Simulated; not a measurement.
Spin states of Al2 ([Al][Al]). Each multiplicity (1, 3, 5) was relaxed separately from this start (or a copy with other small noise):

```xyz
2

Al     1.2522     0.0026     0.0150
Al    -1.2522    -0.0026    -0.0150
```

Charge 0. Energies are electronic, without zero-point terms. Only these multiplicities were tried. The multiplicity alone is fixed; the spatial state is the one that the search reached.

Results with r2SCANh/def2-TZVP (unrestricted):

| state | ΔE (kcal/mol) | <S²> | point group | bonding | Hessian |
|---|---|---|---|---|---|
| broken-symmetry M_S = 0 state | 2.2 | 1.02 | D∞h | same bonds | minimum |
| triplet | 0.0 | 2.02 | D∞h | same bonds | minimum |
| quintet | 29.9 | 6.00 | D∞h | same bonds | minimum |

- broken-symmetry M_S = 0 state: Distances (Å): Al1–Al2 2.478.
- triplet: Bonds (Å): Al1–Al2 2.471.
- quintet: Bonds (Å): Al1–Al2 2.363.

broken-symmetry M_S = 0 state: With <S²> = 1.02, this M_S = 0 solution mixes singlet and triplet and is not a pure singlet.
